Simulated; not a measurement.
Fl, configuration [Rn] 5f14 6d10 7s1.5 7p2 6f0.5 (fractional occupations, a model configuration). All-electron calculation, scalar-relativistic Kohn-Sham, MS2 meta-GGA, spin-unpolarised, spherical densities, finite nucleus; meta-GGA in the generalised Kohn-Sham scheme; Fermi nuclear charge, rms radius 6.1 fm (estimated from 0.836 A^(1/3) + 0.57 fm). Program: a radial shooting solver on a logarithmic mesh with Libxc functionals.

Normalised radial functions P(r) = r R(r), r in bohr:

```
   r/bohr * 6s, o 6d, + 7s (the largest magnitude, 1.31, reaches the edge; | marks zero, & curves that meet)
0.0005334                             o+ *
0.0006463                             o+ *
0.0007831                             o+ *
0.0009489                             o+ *
  0.00115                             o+  *
 0.001393                             o+  *
 0.001688                             o + *
 0.002045                             o + *
 0.002478                             o + *
 0.003003                             o + *
 0.003668                             o + *
 0.004444                             o+  *
 0.005385                             o+ *
 0.006524                             o+*
 0.007905                             o&
 0.009579                             &
  0.01161                            &o
  0.01406                          * +|o
  0.01704                        *  + |o
  0.02065                       *   + |o
  0.02502                       *   + | o
  0.03031                        *  + | o
  0.03673                          * +|  o
   0.0445                             +*  o
  0.05392                             | +  &
  0.06534                             |  + o  *
  0.07917                             |  +o   *
  0.09592                             | +o *
   0.1162                            *&
   0.1408                     *    &  |
   0.1706                  *    o +   |
   0.2084                     *o   +  |
   0.2525                         o   |+*
    0.306                             |o   +      *
   0.3708                             |     +o        *
   0.4492                             |  +     *o
   0.5443                       *  +  |       o
   0.6595         *           +       |o
   0.7991  *                  +o      |
   0.9683    *         o           +  |
    1.173          o *                |    +
    1.422          o         *        |            +
    1.723             o           *   |               +
    2.087                 o          *|               +
    2.529                      o      *            +
    3.064                         o   *        +
    3.713                           o *    +
    4.499                            o* +
    5.451                             &+
    6.605                             &
    8.003                             &
    9.697                             &
    11.84                             &
    14.35                             &
    17.39                             &
    21.07                             &
    25.53                             &
    30.93                             &
    37.48                             &
    45.41                             &
    55.02                             &
    66.67                             &
    80.78                             &
```

6s: eigenvalue -166.10 eV, 5 radial nodes at r = 0.00966, 0.0430, 0.113, 0.245, 0.507 bohr, <r> = 0.884 bohr, 90 % of the charge inside 1.24 bohr. 6d: eigenvalue -21.194 eV, 3 radial nodes at r = 0.116, 0.293, 0.681 bohr, <r> = 1.53 bohr, 90 % of the charge inside 2.28 bohr. 7s: eigenvalue -19.077 eV, 6 radial nodes at r = 0.00965, 0.0429, 0.112, 0.242, 0.490, 1.04 bohr, <r> = 2.14 bohr, 90 % of the charge inside 3.09 bohr.

The run behind this took 0.24 s of wall time on one thread (processor not recorded).
